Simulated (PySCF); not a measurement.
**A series of derivatives of Indene**

Parent skeleton `[CH:1]1=[CH:2][c:3]2[cH:4][cH:5][cH:6][cH:7][c:8]2[CH2:9]1`; one hydrogen on atom 2 is replaced by X. Hydrogens on one atom are averaged.

PySCF 2.14.0 with density-fitted response routines calculation with PBE0-D3(BJ)/def2-SVP geometry and σ from GIAO-PBE0/pcSseg-1; one averaged value for each set of equivalent atoms, no relativistic terms, a single conformation, no solvent model.

Scale: 13C (184.41 ppm) vs TMS (reference shieldings calculated alike).

Parent (X = H): C1 141.7, C2 140.9, C3 149.6, C4 126.3, C5 131.9, C6 130.1, C7 128.8, C8 148.7, C9 41.8 ppm. Effects are Δδ = δ(X) − δ(H), positive for deshielding.

**Question.** Give Δδ (ppm) for X = BF2, CHCl2, CH2F, BCl2, C2H5, CH2SiH3, SSiH3.

**Answer.** 
| X | SMILES | C1 | C2 | C3 | C4 | C5 | C6 | C7 | C8 | C9 |
| --- | --- | --- | --- | --- | --- | --- | --- | --- | --- | --- |
| BF2 | FB(F)C1=CCc2ccccc21 | +25.9 | -1.4 | +0.0 | +2.1 | +0.7 | +1.0 | +0.0 | -0.6 | +2.2 |
| CHCl2 | ClC(Cl)C1=CCc2ccccc21 | -4.9 | +10.4 | -5.2 | +2.9 | -0.1 | +1.4 | +0.1 | +0.4 | -1.6 |
| CH2F | FCC1=CCc2ccccc21 | -6.9 | +8.5 | -3.4 | -3.6 | -0.1 | +0.4 | +0.6 | +1.5 | -1.3 |
| BCl2 | ClB(Cl)C1=CCc2ccccc21 | +31.2 | +7.9 | -0.8 | +2.9 | +0.6 | +1.1 | +0.1 | -0.3 | +1.6 |
| C2H5 | CCC1=CCc2ccccc21 | -5.7 | +14.0 | -0.2 | -2.1 | -0.4 | -0.2 | +0.3 | +1.4 | -1.4 |
| CH2SiH3 | [SiH3]CC1=CCc2ccccc21 | -7.1 | +8.2 | -0.8 | -1.8 | -0.4 | +0.0 | +0.2 | +1.1 | -1.2 |
| SSiH3 | [SiH3]SC1=CCc2ccccc21 | -10.8 | +4.4 | -0.7 | -1.5 | +0.1 | +0.9 | -0.2 | -0.9 | -0.5 |

**Question.** Which position responds most, and to which substituents?

**Answer.** C1: from -10.8 ppm with SSiH3 to +31.2 ppm with BCl2.

Cost: 8 timed runs behind this (PBE0/pcSseg-1 NMR shielding; inputs of 17 to 23 atoms) took 27 s to 2.4 min of wall time each (median 75 s), on one thread of various Arm Neoverse processors (where recorded). Some hosts were shared with other jobs.
